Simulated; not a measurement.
A set of 12 reactions (substitution), with CCSD(T)/CBS values in kJ/mol:

```tsv
reaction	ΔE
`CCO[SiH2]C` + `[O]=[Mo](=[O])([OH])[F]` → `C[O][Mo](=[O])(=[O])[F]` + `CCO[SiH3]`	89.9
`CC(Cl)I` + H–F → `CC(F)I` + HCl	17.5
`F/C=C(/F)I` + HI → `F/C(I)=C\I` + H–F	-62.4
`C=NC(=N)O` + H–F → `C=NC(=N)F` + H₂O	30.7
`[SiH3]CC[AsH2]` + `SS` → `[SiH3]CCSS` + `[AsH3]`	-0.3
`BCB(C)C` + `N=C[SeH]` → `BC/N=C/[SeH]` + `CBC`	84.6
`CNC1(O)C=N1` + `N=C(F)Cl` → `C/N=C(/F)Cl` + `NC1(O)C=N1`	-11.7
`[SeH]C1CO1` + CH₃OH → `COC1CO1` + H₂Se	-9.6
`CC(C)CCO` + `O[SiH](F)[NH][GeH3]` → `C[N]([GeH3])[SiH](O)F` + `CCCCO`	44.9
`O=CB(O)O` + `OCS` → `O=COCS` + `OBO`	-39.2
`BC1=CC1` + NH₃ → `NC1=CC1` + BH₃	105.9
`C[CH2][SnH]([F])[F]` + `[OH][Ga]([F])[Cl]` → `CC[O][Ga]([F])[Cl]` + `[F][SnH2][F]`	83.7
```

Computed with an electronic-structure code on PBE0-D4/def2-TZVP structures; ΔE is electronic, products minus reactants. CCSD(T)/CBS adds triple-zeta CCSD(T) − MP2 to the extrapolated MP2 energy (def2 sets, frozen cores). This one scheme is used for every species. Double bonds are as drawn, so ΔE can hold a change between cis and trans. Functionals use def2-TZVPP. B3LYP here is the variant with VWN-RPA as its local correlation; programs differ in this. Elements past krypton have def2 core potentials. For As, Ga, Ge, I, Mo, Se, Sn outer-core shells are correlated without core-valence functions, which leaves a few kJ/mol of doubt a bond. Scalar relativity is left out up to krypton. One conformer a species, not always the lowest.

**Question.** Give the mean, mean absolute and largest difference (level minus CCSD(T)/CBS, kJ/mol) for: PBE0-D4, B3LYP-D4, ωB97X-V, ωB97M-V, B2PLYP, B3LYP, MP2/def2-TZVPP, SCS-MP2/def2-TZVPP, CCSD/def2-TZVPP, CCSD(T)/def2-TZVPP, HF/def2-QZVPP, MP2/def2-QZVPP, HF/CBS(def2), CCSD/CBS(def2). (Best estimate.)

**Answer.** The program gave:
```json
{"level": "PBE0-D4", "mean": "-2.9", "mean absolute": "5.6", "largest": "15.9"}
{"level": "B3LYP-D4", "mean": "-5.8", "mean absolute": "9.0", "largest": "-19.2"}
{"level": "ωB97X-V", "mean": "-4.7", "mean absolute": "9.3", "largest": "24.8"}
{"level": "ωB97M-V", "mean": "-1.9", "mean absolute": "6.4", "largest": "21.7"}
{"level": "B2PLYP", "mean": "-4.2", "mean absolute": "7.2", "largest": "15.4"}
{"level": "B3LYP", "mean": "-6.1", "mean absolute": "11.5", "largest": "28.2"}
{"level": "MP2/def2-TZVPP", "mean": "0.5", "mean absolute": "3.6", "largest": "-10.6"}
{"level": "SCS-MP2/def2-TZVPP", "mean": "-2.1", "mean absolute": "3.2", "largest": "-8.4"}
{"level": "CCSD/def2-TZVPP", "mean": "-1.6", "mean absolute": "5.4", "largest": "14.1"}
{"level": "CCSD(T)/def2-TZVPP", "mean": "-1.3", "mean absolute": "3.6", "largest": "9.1"}
{"level": "HF/def2-QZVPP", "mean": "-9.7", "mean absolute": "18.1", "largest": "-50.5"}
{"level": "MP2/def2-QZVPP", "mean": "1.2", "mean absolute": "5.2", "largest": "-16.2"}
{"level": "HF/CBS(def2)", "mean": "-9.7", "mean absolute": "18.1", "largest": "-50.4"}
{"level": "CCSD/CBS(def2)", "mean": "-0.3", "mean absolute": "2.3", "largest": "-8.1"}
```

The largest T1 diagnostic in the set is 0.025, for `[O]=[Mo](=[O])([OH])[F]` (customary mark 0.02).

CCSD(T)/CBS is a level of theory with its own doubt, and the functionals carry their triple-zeta basis error, so these figures describe this set and don't rank the functionals.

Wall times of runs on species here (2 to 18 atoms): PBE0-D4/def2-TZVPP single point (46 runs), 0.15 to 12 s each on 2 to 4 threads, plus one NVIDIA H100 GPU for 4 of the runs; B97M-V/def2-TZVPP single point (36 runs), 0.45 to 17 s each on 2 to 4 threads, plus one NVIDIA H100 GPU for 2 of the runs; CCSD(T)/def2-QZVPP single point (12 runs), 0.75 s to 2.5 min each on 2 threads, plus one NVIDIA H100 GPU for 2 of the runs; wB97M-V/def2-TZVPP single point (46 runs), 0.55 to 21 s each on 2 to 4 threads, plus one NVIDIA H100 GPU for 4 of the runs; PBE0-D4/def2-TZVP relaxation (46 runs), 0.65 s to 1.7 min each on 2 to 4 threads, plus one NVIDIA H100 GPU for 6 of the runs; PBE0-D4/def2-TZVP vibrational analysis (35 runs), 0.8 s to 5.1 min each on 2 to 4 threads, plus one NVIDIA H100 GPU for 2 of the runs. They ran on various AMD EPYC, Arm Neoverse and Intel Xeon processors (where recorded). Some hosts and some GPUs were shared, and the program was a development build.
